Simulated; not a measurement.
Reactions of AlH₆NSSi (`N[SiH2][S][AlH2]`).

Computed with an electronic-structure code on PBE0-D4/def2-TZVP structures; ΔE is electronic, products minus reactants. CCSD(T)/CBS is the MP2 limit (def2-TZVPP, def2-QZVPP) plus CCSD(T) − MP2 in def2-TZVPP, frozen cores. This one scheme is used for every species. Functionals use def2-TZVPP. For Ge outer-core shells are correlated without core-valence functions, which leaves a few kJ/mol of doubt a bond. Scalar relativity is left out up to krypton. Each species was taken in one conformer, which may not be the lowest.

```csv
reaction,CCSD(T)/CBS(def2) (kJ/mol)
`N[SiH2][S][AlH2]` + `[SH][GeH3]` → `N[SiH2][S][GeH3]` + `[AlH2][SH]`,0
`N[SiH2][S][AlH2]` + `[SiH3]C[SiH2]Cl` → `N[SiH2]C[SiH2]Cl` + `[AlH2][S][SiH3]`,?
`N[SiH2][S][AlH2]` + `NCC[SiH2]N` → `N[SiH2]C[SiH2]N` + `NC[S][AlH2]`,?
`N[SiH2][S][AlH2]` + `[SiH3]C1O[SiH2]1` → `N[SiH2]C1O[SiH2]1` + `[AlH2][S][SiH3]`,6
`N[SiH2][S][AlH2]` + `NCN` → `NC[NH][AlH2]` + `N[SiH2]S`,32
`N[SiH2][S][AlH2]` + `CC(=N)N` → `N=C(N)[SiH2]N` + `C[S][AlH2]`,?
`N[SiH2][S][AlH2]` + `BBO` → `BB[O][AlH2]` + `N[SiH2]S`,-6
`N[SiH2][S][AlH2]` + `C#[C][AlH2]` → `C#C[SiH2]N` + `[AlH2][S][AlH2]`,-29
`N[SiH2][S][AlH2]` + `OC[SiH](F)F` → `F[SiH](F)C[O][AlH2]` + `N[SiH2]S`,-10
`N[SiH2][S][AlH2]` + `C[SiH2]N` → `C[SiH2][NH][AlH2]` + `N[SiH2]S`,21
```

Fill in the missing values. (Best estimate.)

The program gave: `N[SiH2][S][AlH2]` + `[SiH3]C[SiH2]Cl` → `N[SiH2]C[SiH2]Cl` + `[AlH2][S][SiH3]`: +9.7 kJ/mol; `N[SiH2][S][AlH2]` + `NCC[SiH2]N` → `N[SiH2]C[SiH2]N` + `NC[S][AlH2]`: +71.5 kJ/mol; `N[SiH2][S][AlH2]` + `CC(=N)N` → `N=C(N)[SiH2]N` + `C[S][AlH2]`: +115.9 kJ/mol.

Largest T1 diagnostic: 0.014, for `[SiH3]C1O[SiH2]1`.

Wall-clock times of runs on species here (5 to 15 atoms): PBE0-D4/def2-TZVPP single point (27 runs), 1.2 to 11 s each on 2 to 4 threads, plus one NVIDIA H100 GPU for one of the runs; PBE0-D4/def2-TZVP vibrational analysis (20 runs), 32 s to 10 min each on 2 to 4 threads. They ran on various AMD EPYC, Arm Neoverse and Intel Xeon processors (where recorded). Some hosts and some GPUs were shared, and the program was a development build.
